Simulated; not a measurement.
Values are calculated unless marked as measured or tabulated.
The tin ion Sn2+, 48 electrons, occupied as [Ar] 3d10 4s2 4p5 4d10 5s2 4f1 (not the ground configuration).

Level of theory: Dirac Kohn-Sham, PBE, spin-unpolarised, spherical densities, finite nucleus; open shells fill j = l - 1/2 first; Fermi nuclear charge, rms radius 4.6519 fm (a radial shooting solver on a logarithmic mesh with Libxc functionals).

Energy parts (Ry):
| part | energy |
|---|---|
| total | -12348.38038 |
| kinetic | 13002.41343 |
| electron-nucleus | -29869.82583 |
| Hartree | 4847.07882 |
| exchange-correlation | -328.04680 |

Orbitals (lengths in bohr, moments of r in powers of bohr; <r^-3> diverges for s and p1/2):
| orbital | occ. | eigenvalue (Ry) | <r^4> | <r^-3> |
|---|---|---|---|---|
| 1s1/2 | 2 | -2133.510 | 3.406e-06 | - |
| 2s1/2 | 2 | -324.0424 | 0.0005912 | - |
| 2p1/2 | 2 | -302.8621 | 0.0003811 | - |
| 2p3/2 | 4 | -285.9067 | 0.0004479 | 4302 |
| 3s1/2 | 2 | -64.45915 | 0.02643 | - |
| 3p1/2 | 2 | -55.85093 | 0.02564 | - |
| 3p3/2 | 4 | -52.75340 | 0.02909 | 801.1 |
| 3d3/2 | 4 | -37.53607 | 0.02484 | 125.9 |
| 3d5/2 | 6 | -36.89655 | 0.02585 | 117.5 |
| 4s1/2 | 2 | -12.07459 | 0.8279 | - |
| 4p1/2 | 2 | -9.19109 | 1.077 | - |
| 4p3/2 | 3 | -8.62138 | 1.227 | 147.5 |
| 4d3/2 | 4 | -4.06222 | 2.861 | 16.69 |
| 4d5/2 | 6 | -3.97932 | 2.997 | 15.44 |
| 4f5/2 | 1 | -0.47253 | 1270 | 0.07137 |
| 4f7/2 | 0 | -0.47232 | 1274 | 0.07036 |
| 5s1/2 | 2 | -2.35223 | 35.04 | - |

The highest occupied level is 4f5/2 at -6.429 eV. The electron density at the nucleus is 1.912e+05 e/bohr^3.

Time and hardware: the calculation behind this needed 0.17 s of wall time on one thread (processor not recorded).
